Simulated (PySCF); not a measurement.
Radial density of Rn(3+) (radon, charge +3)

M06, [Xe] 4f14 5d10 6s2 6p3, high-spin 4S determinant. Calculation: PySCF 2.14, in aug-cc-pVQZ-PP with one added diffuse shell each of s, p, d, f, g type with ECP60MDF (8s8p6d4f3g, 117 functions); scalar relativity through the core potential. This is the valence pseudo-density: the core potential removes the inner electrons and smooths the orbitals near the nucleus.

```tsv
r (bohr)	4πr²ρ (e/bohr)	4πr²(ρα − ρβ)
0.00239	1.372e-05	0.0000
0.00402	3.690e-05	0.0000
0.00676	9.216e-05	0.0000
0.0114	0.0002035	0.0000
0.0191	0.0003948	0.0000
0.0322	0.0006058	0.0000
0.0541	0.0007674	0.0000
0.0910	0.001431	0.0001
0.153	0.008804	0.0003
0.257	0.1374	0.0044
0.433	3.574	0.1142
0.728	23.88	0.4505
1.22	13.36	0.3030
2.06	3.768	1.9626
3.46	0.3274	0.2789
5.83	0.001373	0.0014
```

Energies and moments cover only the electrons outside the core potential. Spin-orbit coupling, which splits the p, d and f shells strongly at this Z, is absent. Spin-orbit coupling is strong in this species (close to jj coupling), so the high-spin LS determinant is a model state, not a physical level.
